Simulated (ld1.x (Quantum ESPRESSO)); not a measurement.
## Transferability test, TM semilocal potential for Tc

```
Element                 : technetium
Generator               : ld1.x (Quantum ESPRESSO) 7.5
Type                    : norm-conserving Troullier–Martins (semilocal form)
Functional              : PBE
Relativity              : scalar-relativistic
Frozen core             : [Ar] 3d10
Valence charge          : 15
Reference configuration : 4s2 4p6 4d5 5s2 5p0
Partial waves           : 4p (bound): rc 1.75 bohr; 4d (bound): rc 1.30 bohr; 4s (bound): rc 1.10 bohr
Local potential         : the s channel
Core correction         : Bessel-smoothed model core inside 1.10 bohr
```

Occupied shells without a wave of their own: 5s. They enter only through the test configuration that unscreens the potential, and ld1.x also counts them in the model core charge.

Energies are relative to the spin-unpolarised reference configuration 4s2 4p6 4d5 5s2 5p0; without spin polarisation the order of configurations can differ from experiment.

ld1.x takes every shell without a wave as core, so the model core holds the 5s electrons as well and exchange and correlation see them twice. This cancels in the reference configuration, but the file is broken for other ones, and its errors say nothing about a proper core correction.

```csv
valence configuration,charge,ΔE all-electron (eV),error AE − PS (meV)
4s2 4p6 4d5 5s1 5p0,+1,8.153,-213
4s2 4p6 4d5 5s0 5p0,+2,23.004,-741
4s2 4p6 4d4 5s0 5p0,+3,51.710,-1113
4s2 4p6 4d5 5s0 5p2,0,7.711,-14
4s2 4p6 4d4 5s2 5p1,0,6.606,+122
4s2 4p6 4d5.5 5s1.5 5p0,0,-0.634,-38
4s2 4p6 4d3 5s0 5p0,+4,93.745,-1469
```

The run behind this took 1.9 s of wall time on one thread (processor not recorded).
